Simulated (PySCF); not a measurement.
PySCF input (CCSD(T)/cc-pVDZ):

```python
from pyscf import gto, scf, mp, cc as ccmod

mol = gto.M(
    atom='''
    Si    0.23221123   -0.14228547    0.35668380
    F    -0.90078658   -0.95744892   -0.40825915
    F     0.39676744    1.26628240   -0.36593023
    H     1.49823902   -0.87873003    0.23656190
    H    -0.21302390    0.09122531    1.73756926
    ''',
    basis='cc-pvdz',
    charge=0,
    spin=0,
    verbose=4,
)

mf = scf.RHF(mol)
mf.conv_tol = 1e-10
mf.max_cycle = 100
mf.kernel()
mp2 = mp.MP2(mf, frozen=7).run()
cc = ccmod.CCSD(mf, frozen=7)
cc.max_cycle = 100
cc.kernel()
et = cc.ccsd_t()
print(f'E(CCSD(T)) = {cc.e_tot + et:.9f}')
```

Output:

```
PySCF version 2.14.0

[INPUT] verbose = 4
[INPUT] num. atoms = 5
[INPUT] num. electrons = 34
[INPUT] charge = 0
[INPUT] spin (= nelec alpha-beta = 2S) = 0
[INPUT] symmetry False subgroup None
[INPUT] Mole.unit = angstrom
[INPUT] Symbol           X                Y                Z      unit          X                Y                Z       unit  Magmom
[INPUT]  1 Si     0.232211230000  -0.142285470000   0.356683800000 AA    0.438815627748  -0.268880569805   0.674034695069 Bohr   0.0
[INPUT]  2 F     -0.900786580000  -0.957448920000  -0.408259150000 AA   -1.702239932884  -1.809316237061  -0.771497981348 Bohr   0.0
[INPUT]  3 F      0.396767440000   1.266282400000  -0.365930230000 AA    0.749781796745   2.392926932357  -0.691507915399 Bohr   0.0
[INPUT]  4 H      1.498239020000  -0.878730030000   0.236561900000 AA    2.831261416937  -1.660559094131   0.447037202507 Bohr   0.0
[INPUT]  5 H     -0.213023900000   0.091225310000   1.737569260000 AA   -0.402556828987   0.172390851529   3.283530023863 Bohr   0.0

nuclear repulsion = 118.390780616371
number of shells = 21
number of NR pGTOs = 107
number of NR cGTOs = 56
basis = cc-pvdz
ecp = {}

******** <class 'pyscf.scf.hf.RHF'> ********
method = RHF
initial guess = minao
damping factor = 0
level_shift factor = 0
DIIS = <class 'pyscf.scf.diis.CDIIS'>
diis_start_cycle = 1
diis_space = 8
diis_damp = 0
SCF conv_tol = 1e-10
SCF conv_tol_grad = None
SCF max_cycles = 100
direct_scf = True
direct_scf_tol = 1e-13
Set gradient conv threshold to 1e-05
Initial guess from minao.
init E= -489.016755039158
  HOMO = -0.382641150526234  LUMO = 0.092760539836249  gap/eV = 12.93634
cycle= 1 E= -489.010388185575  delta_E= 0.00637  |g|= 0.619  |ddm|= 1.62
  HOMO = -0.514429843878312  LUMO = 0.133601450470935  gap/eV = 17.63383
cycle= 2 E= -489.067121453745  delta_E= -0.0567  |g|= 0.365  |ddm|= 0.613
  HOMO = -0.50890285971873  LUMO = 0.147355035714926  gap/eV = 17.85769
cycle= 3 E= -489.087843135649  delta_E= -0.0207  |g|= 0.0323  |ddm|= 0.197
  HOMO = -0.500770904795885  LUMO = 0.155921510904981  gap/eV = 17.86951
cycle= 4 E= -489.088197256825  delta_E= -0.000354  |g|= 0.00609  |ddm|= 0.0369
  HOMO = -0.50160902021391  LUMO = 0.155471330942479  gap/eV = 17.88007
cycle= 5 E= -489.088213995167  delta_E= -1.67e-05  |g|= 0.00104  |ddm|= 0.0107
  HOMO = -0.50184574818963  LUMO = 0.155302928579474  gap/eV = 17.88193
cycle= 6 E= -489.088214619006  delta_E= -6.24e-07  |g|= 0.000253  |ddm|= 0.00185
  HOMO = -0.501815787534277  LUMO = 0.155328800605235  gap/eV = 17.88182
cycle= 7 E= -489.088214661414  delta_E= -4.24e-08  |g|= 3.51e-05  |ddm|= 0.000463
  HOMO = -0.501812205673446  LUMO = 0.155326376017878  gap/eV = 17.88165
cycle= 8 E= -489.088214662086  delta_E= -6.71e-10  |g|= 3.73e-06  |ddm|= 6.32e-05
  HOMO = -0.501811962718606  LUMO = 0.15532651171448  gap/eV = 17.88165
cycle= 9 E= -489.08821466209  delta_E= -4.09e-12  |g|= 4.08e-07  |ddm|= 5.37e-06
  HOMO = -0.501811999472999  LUMO = 0.155326480050619  gap/eV = 17.88165
Extra cycle  E= -489.088214662089  delta_E= 7.96e-13  |g|= 1.13e-07  |ddm|= 6.2e-07
converged SCF energy = -489.088214662089

******** <class 'pyscf.mp.mp2.RMP2'> ********
nocc = 10, nmo = 49
frozen orbitals 7
E(RMP2) = -489.561064345179  E_corr = -0.472849683090183
E(SCS-RMP2) = -489.551424255057  E_corr = -0.463209592968418
E_corr(same-spin) = -0.120242338545924
E_corr(oppo-spin) = -0.352607344544258

******** <class 'pyscf.cc.ccsd.CCSD'> ********
CC2 = 0
CCSD nocc = 10, nmo = 49
frozen orbitals 7
max_cycle = 100
direct = 0
conv_tol = 1e-07
conv_tol_normt = 1e-05
diis_space = 6
diis_start_cycle = 0
diis_start_energy_diff = 1e+09
Init t2, MP2 energy = -489.561064347011  E_corr(MP2) -0.472849684922493
Init E_corr(CCSD) = -0.472849684922498
cycle = 1  E_corr(CCSD) = -0.477440083217609  dE = -0.0045903983  norm(t1,t2) = 0.0551763
cycle = 2  E_corr(CCSD) = -0.488682813577904  dE = -0.0112427304  norm(t1,t2) = 0.0157278
cycle = 3  E_corr(CCSD) = -0.489155852628013  dE = -0.00047303905  norm(t1,t2) = 0.00851737
cycle = 4  E_corr(CCSD) = -0.49083423750102  dE = -0.00167838487  norm(t1,t2) = 0.00300645
cycle = 5  E_corr(CCSD) = -0.490796666635116  dE = 3.75708659e-05  norm(t1,t2) = 0.0006121
cycle = 6  E_corr(CCSD) = -0.490751622896924  dE = 4.50437382e-05  norm(t1,t2) = 0.000207955
cycle = 7  E_corr(CCSD) = -0.490750742887742  dE = 8.80009182e-07  norm(t1,t2) = 5.38493e-05
cycle = 8  E_corr(CCSD) = -0.490752567081325  dE = -1.82419358e-06  norm(t1,t2) = 1.48504e-05
cycle = 9  E_corr(CCSD) = -0.490752774040292  dE = -2.06958967e-07  norm(t1,t2) = 6.05517e-06
cycle = 10  E_corr(CCSD) = -0.490752747433968  dE = 2.6606324e-08  norm(t1,t2) = 1.82202e-06
CCSD converged
E(CCSD) = -489.5789674095229  E_corr = -0.4907527474339682
CCSD(T) correction = -0.0073735968252358
E(CCSD(T)) = -489.586341006
```
